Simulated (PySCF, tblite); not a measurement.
Isomers of [C7H11OP2]- (charge -1). Calculated harmonic vibrations of the isolated species, GFN2-xTB (tblite), most abundant isotopes, no scaling. The method is semi-empirical: single wavenumbers can be off by several per cent or more. One conformer each.

Electronic energies: PBE0/pcSseg-1 single points on the GFN2-xTB geometries (PySCF, gas phase).

| SMILES | electronic energy, lowest = 0 (kJ/mol) |
| --- | --- |
| COc1pc(C(C)C)c[p-]1 | 12.9 |
| COc1c[p-]c(C(C)C)p1 | 3.0 |
| CCc1pc(OC)c(C)[p-]1 | 0.0 |

Question: How do GFN2-xTB zero-point energies change the relative energies?

Answer: 
```csv
SMILES,ZPE (kJ/mol),of it from modes above 1550 cm⁻¹,electronic (kJ/mol),"with ZPE, lowest = 0 (kJ/mol)",lowest mode (cm⁻¹),rings
CCc1pc(OC)c(C)[p-]1,427.3,194.2,0.0,0.0,28,1
COc1c[p-]c(C(C)C)p1,428.1,195.1,3.0,3.9,23,1
COc1pc(C(C)C)c[p-]1,428.4,194.9,12.9,14.1,27,1
```

The zero-point energies span 1.1 kJ/mol, from `CCc1pc(OC)c(C)[p-]1` to `COc1pc(C(C)C)c[p-]1`. The order is unchanged.

Question: And how do the electronic energies of GFN2-xTB itself compare?

Answer: `CCc1pc(OC)c(C)[p-]1` 5.4; `COc1c[p-]c(C(C)C)p1` 1.0; `COc1pc(C(C)C)c[p-]1` 0.0 kJ/mol, lowest = 0. Against the energies above, taken from the same isomer `CCc1pc(OC)c(C)[p-]1`, the largest difference is 18.3 kJ/mol.

Wall times with 21 atoms in the input, where recorded: PBE0/pcSseg-1 NMR shielding in PySCF (3 runs), 43 s to 3.4 min each. They ran on one thread of Arm Neoverse V1 or Arm Neoverse V2 (where recorded). Each time covers all that its run computed. Some hosts were shared, so the times are rough.
